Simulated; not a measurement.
Reactions of `OBS`.

Computed with an electronic-structure code on PBE0-D4/def2-TZVP structures; ΔE is electronic, products minus reactants. CBS: MP2 limit from def2 TZ/QZ plus the TZ coupled-cluster correction, frozen cores. This one scheme is used for every species. Functionals use def2-TZVPP. B3LYP here is the variant with VWN-RPA as its local correlation; programs differ in this. No spin–orbit coupling; open shells (•) take unrestricted orbitals. Each species was taken in one conformer, which may not be the lowest.

```tsv
reaction	CCSD/CBS(def2) (eV)	ωB97M-V (eV)	B3LYP-D4 (eV)	CCSD(T)/CBS(def2) (eV)
`OBS` + `O[SiH3]` → `[SiH3]OBS` + H₂O	-0.02	0.03	-0.01	-0.02
`OBS` + `C=CS` → `C=CSBO` + H₂S	0.04	0.04	0.02	0.02
`OBS` + H₂ → `BS` + H₂O	0.95	1.04	1.05	0.98
`OBS` + HCl → `OBCl` + H₂S	-0.27	-0.28	-0.26	-0.26
`OBS` + `[SiH3]S` → `OBS[SiH3]` + H₂S	0.05	0.05	0.03	0.03
`OBS` + `N#CO` → `N#COBO` + H₂S	-0.60	-0.57	-0.58	-0.57
`OBS` + `N=CF` → `N=C(F)BS` + H₂O	1.04	1.06	1.05	1.00
`OBS` + `F[C](F)F`• → `O[B]S`• + `FC(F)F`	-0.17	-0.11	-0.09	-0.18
`OBS` + `N[SiH3]` → `[SiH3]NBS` + H₂O	0.03	0.09	0.07	0.02
`OBS` + `C=CF` → `C=C(F)BO` + H₂S	0.43	0.43	0.42	0.43
```

Largest T1 diagnostic: 0.016, for `O[B]S`•.

Wall-clock times of runs on species here (2 to 10 atoms): PBE0-D4/def2-TZVPP single point (24 runs), 0.05 to 4.3 s each; PBE0-D4/def2-TZVP vibrational analysis (22 runs), 0.15 s to 2.9 min each. They ran on 2 to 4 threads of various AMD EPYC, Arm Neoverse and Intel Xeon processors (where recorded). Some hosts were shared with other jobs. The program was a development build.
